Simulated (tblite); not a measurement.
Calculated harmonic vibrations of the isolated species, GFN2-xTB (tblite), most abundant isotopes, no scaling. Errors from tens to a few hundred cm⁻¹ against measured bands are possible. Modes of hydrogen on phosphorus and silicon can be 10 to 20 % off. One conformer each. Thermal functions are those of the rigid rotor and harmonic oscillator, without mixing of conformers.

**Question.** Order these by their zero-point energy, highest first (kcal/mol).
A. `ClC[SiH]1P[SiH2]P1`
B. `N#CC1=CCC=C1F`
C. `C#CCP1CCC=C1CC`
D. `C=C[C@H]1C=C[P@](C)(C=C1)=C`
E. `[SiH3]O[C@@H]1C=CC[SiH2]1`
F. `C[SiH](CCC#CC#N)C`
G. `CCS(=O)(=O)NS(=O)(=O)F`

**Answer.** C (118.6), D (115.7), F (97.2), E (75.7), G (63.7), B (51.1), A (45.4).

```csv
SMILES,atoms,mass (u),symmetry number,modes under 300 cm⁻¹,ZPE (kcal/mol),S translation (cal/(mol K)),S rotation,S vibration,S,Cp
C#CCP1CCC=C1CC,23,152.08,1,10,118.6,39.0,29.0,24.0,92.0,33.4
C=C[C@H]1C=C[P@](=C)(C)C=C1,23,152.08,1,9,115.7,39.0,28.7,23.3,91.0,33.8
C[SiH](C)CCC#CC#N,20,137.07,1,12,97.2,38.7,29.4,30.2,98.4,35.4
[SiH3]O[C@@H]1C=CC[SiH2]1,17,130.03,1,6,75.7,38.5,27.7,18.0,84.2,26.5
CCS(=O)(=O)NS(=O)(=O)F,16,190.97,1,9,63.7,39.7,28.9,22.4,91.0,33.2
N#CC1=CCC=C1F,12,109.03,1,3,51.1,38.0,26.9,7.6,72.5,19.6
ClC[SiH]1P[SiH2]P1,13,171.93,1,6,45.4,39.4,28.8,20.4,88.5,29.1
```

Entropies and Cp are for 200 K and 1 bar.

Run times: 4 of the runs behind this (GFN2-xTB harmonic vibrations; inputs of 13 to 23 atoms) needed 0.62 to 1.9 s of wall time each, on one thread of various Arm Neoverse and Intel Xeon processors. The hosts were shared with other jobs.
